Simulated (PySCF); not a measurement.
# MP2, SCS-MP2 and SOS-MP2 from spin components

System: C$_{2}$H$_{5}$O, charge +1, singlet, at a GFN2-xTB geometry. Level: MP2/def2-SVP (PySCF). Sums are taken with unrounded values, so a last digit can differ.

Here is a job for PySCF.
```python
from pyscf import gto, scf, mp

mol = gto.Mole()
mol.atom = '''
    O     1.143156    0.434993    0.087631
    C    -0.100416    0.440010   -0.020638
    H    -0.533127    1.444352   -0.085441
    C    -0.972920   -0.700211   -0.065652
    H    -0.464027   -1.661097    0.004600
    H    -1.731427   -0.612092    0.723261
    H    -1.583570   -0.658104   -0.977143
    H     1.606918   -0.431794    0.151412
'''
mol.basis = 'def2-svp'
mol.charge = 1
mol.spin = 0
mol.verbose = 4
mol.build()

mf = scf.RHF(mol)
mf.kernel()

pt = mp.MP2(mf)
pt.kernel()
print('E(MP2) = %.10f' % pt.e_tot)
```

It gave an SCF energy of -153.113352 Eh, a same-spin correlation energy of -0.109006 Eh and an opposite-spin one of -0.345807 Eh.

**Question.** Work out the MP2, SCS-MP2 (6/5 and 1/3) and SOS-MP2 (1.3 and 0) correlation and total energies.

**Answer.** MP2: -0.345807 + (-0.109006) = -0.454813 Eh, total -153.568165 Eh, as the program printed. SCS-MP2: 1.2 × (-0.345807) + (-0.109006)/3 = -0.451304 Eh, total -153.564656 Eh. SOS-MP2: 1.3 × (-0.345807) = -0.449549 Eh, total -153.562901 Eh. Opposite spins carry 76 % of the MP2 correlation; same-spin pairs are already kept apart by exchange.
